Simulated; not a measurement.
`C=C=C[SiH3]` → `CC#C[SiH3]`  (isomerisation)

Program: an electronic-structure code. Geometries: PBE0-D4/def2-TZVP. ΔE: electronic, gas phase. CCSD(T)/CBS is the MP2 limit (def2-TZVPP, def2-QZVPP) plus CCSD(T) − MP2 in def2-TZVPP, frozen cores. DFT in def2-TZVPP.

Task: Is it downhill or uphill in electronic energy at CCSD(T)/CBS, and by how much? (Estimate.)

Result: Computed: Downhill: ΔE = -33.5 kJ/mol.

Task: What do these levels give: PBE0-D4, r2SCANh-D4, BLYP, BHLYP, HF/def2-SVP, CCSD/CBS(def2)? (Estimate.)

Result: The calculation gave: PBE0-D4 -19.7, r2SCANh-D4 -20.7, BLYP -19.3, BHLYP -28.3, HF/def2-SVP -39.3, CCSD/CBS(def2) -34.9 kJ/mol.

Largest T1 diagnostic among the species: 0.012.

Leaving LDA and LC-ωPBE aside and taking each functional with its dispersion term where it has one, the values, not all of them listed here, spread over 20.4 kJ/mol, from PBE-QIDH to revPBE-D4. LDA lies +4.7 kJ/mol from PBE without D4. From PBE to PBE0 (25 % exact exchange), in def2-TZVPP and without D4, ΔE moves by −5.2 kJ/mol.

Wall times of runs on species here (10 atoms): revPBE-D4/def2-TZVPP single point (2 runs), 2.5 to 2.6 s each; PBE0-D4/def2-TZVP vibrational analysis (2 runs), 2.7 min each. They ran on 2 threads of Arm Neoverse V1. The hosts were shared, and the program was a development build.
